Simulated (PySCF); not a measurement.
Cartesian coordinates in Å; atom numbers follow the order of the lines, from 1:
```xyz
14

Cu    0.0307   -0.0080   -2.4142
N     0.0021    0.0009   -0.4862
C     0.8470    0.7793    0.2065
C     0.8596    0.8124    1.5951
C    -0.0373    0.0084    2.2938
C    -0.9142   -0.7995    1.5743
C    -0.8623   -0.7739    0.1865
H     1.5346    1.3947   -0.3786
H     1.5658    1.4621    2.1146
H    -0.0526    0.0112    3.3861
H    -1.6348   -1.4466    2.0772
H    -1.5328   -1.3927   -0.4146
C     0.0690   -0.0328   -4.2666
N     0.1058   -0.0594   -5.4307
```

Geometry: PBE0-D3(BJ)/def2-SVP; GIAO absolute shieldings from PySCF 2.14, gas phase, non-relativistic, averaged over equivalent atoms.

At PBE/pcSseg-1 (pcSseg-2 on Cu) (234 basis functions, 4.4 min wall time on 1 thread of an Intel Xeon, shared host):
```
 atoms  σ (ppm)
   Cu1    680.8
   N14    -93.6
    N2    -14.8
 C3/C7     28.7
    C5     38.6
 C4/C6     49.9
   C13     53.9
H8/H12    22.74
   H10    23.44
H9/H11    23.83
```

Q: Estimate the result of repeating the calculation with B3LYP/pcSseg-1 (pcSseg-2 on Cu).

A: 
| atoms | σ at B3LYP/pcSseg-1 (pcSseg-2 on Cu) | change |
| --- | --- | --- |
| Cu1 | 975.0 | +294.2 |
| N14 | -98.6 | -5.0 |
| N2 | -26.0 | -11.2 |
| C3/C7 | 23.1 | -5.6 |
| C5 | 33.1 | -5.5 |
| C4/C6 | 47.3 | -2.6 |
| C13 | 46.7 | -7.2 |
| H8/H12 | 22.90 | +0.16 |
| H10 | 23.51 | +0.07 |
| H9/H11 | 23.97 | +0.14 |

The largest change is at Cu1 (Cu bonded to C, N). Cost: 234 basis functions, 2.5 min wall time on 1 thread of an Intel Xeon, shared host. The order of the carbon signals changes between the two levels.
